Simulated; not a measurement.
Results of a calculation; reference values are marked as such.
Correlation energies from several functionals, in hartree. Species: Zn [Ar] 3d10 4s2; Ta66+ [He] 2s2 2p3; Ga3+ [Ar] 3d10; Zr4+ [Kr]; As [Ar] 3d10 4s2 4p3. Code: a radial shooting solver on a logarithmic mesh with Libxc functionals. Model: non-relativistic Kohn-Sham, PBE, spin-polarised, spherical densities, point nucleus. Every spin shell is full or empty, so the densities are truly spherical. Functionals are evaluated on that one density, not self-consistently.

functional,Zn,Ta66+,Ga3+,Zr4+,As
PW92,-2.6529,-0.91664,-2.6247,-3.4742,-2.9270
VWN5,-2.6653,-0.91875,-2.6373,-3.4898,-2.9411
Wigner,-1.5846,-0.30146,-1.5079,-1.9385,-1.6709
Chachiyo,-2.6119,-0.89245,-2.5864,-3.4277,-2.8820
PBEsol,-1.6077,-0.28647,-1.5834,-2.1174,-1.7847
LYP,-1.4303,-0.29497,-1.3899,-1.8258,-1.5567
P86,-1.5954,-0.61289,-1.5686,-2.1141,-1.7725
PW91,-1.5212,-0.31518,-1.5068,-2.0184,-1.6918
OP (B88),-1.3753,-0.30001,-1.3566,-1.7764,-1.4963
TPSS,-1.4054,-0.23606,-1.3891,-1.8585,-1.5608
SCAN,-1.4250,-0.24205,-1.3840,-1.8430,-1.5690
r2SCAN,-1.4339,-0.24466,-1.3917,-1.8595,-1.5802
B95,-1.6757,-0.43200,-1.6707,-2.2742,-1.8590
Tao-Mo,-1.3362,-0.20415,-1.3236,-1.7780,-1.4861

Time and hardware: 5 timed runs behind this took 0.08 to 0.17 s of wall time each (median 0.15 s), on one thread (processor not recorded).
